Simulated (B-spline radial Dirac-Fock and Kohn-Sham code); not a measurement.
# What relativity does to the binding energies of Cm⁵⁵⁺

System: the Cm⁵⁵⁺ ion, configuration 1s2 2s2 2p6 3s2 3p6 3d10 4s2 4p6 4d5.

Both columns are ΔSCF binding energies of the configuration average from a radial atomic solver: non-relativistic Hartree-Fock with a point nucleus, and Dirac-Fock with a finite nucleus and the Coulomb interaction alone, averaged over the two j levels with weights 2j+1.

| shell | Hartree-Fock (eV) | Dirac-Fock (eV) | shift (eV) | shift (%) |
| --- | --- | --- | --- | --- |
| 1s | 113339.9 | 132099.5 | +18759.59 | +16.55 |
| 2s | 22407.8 | 27657.3 | +5249.56 | +23.43 |
| 2p | 21780.4 | 23620.5 | +1840.07 | +8.45 |
| 3s | 7855.7 | 9278.4 | +1422.63 | +18.11 |
| 3p | 7556.7 | 8126.1 | +569.43 | +7.54 |
| 3d | 7011.1 | 7013.3 | +2.20 | +0.03 |
| 4s | 3761.6 | 4255.9 | +494.34 | +13.14 |
| 4p | 3615.2 | 3824.5 | +209.32 | +5.79 |
| 4d | 3372.4 | 3394.1 | +21.70 | +0.64 |

Relativity binds 1s, 2s, 2p, 3s, 3p, 3d, 4s, 4p, 4d more strongly, among those listed most of all 2s in relative terms.

Values without a named source are computed, but for edge energies of neutral atoms, which are taken from tables.
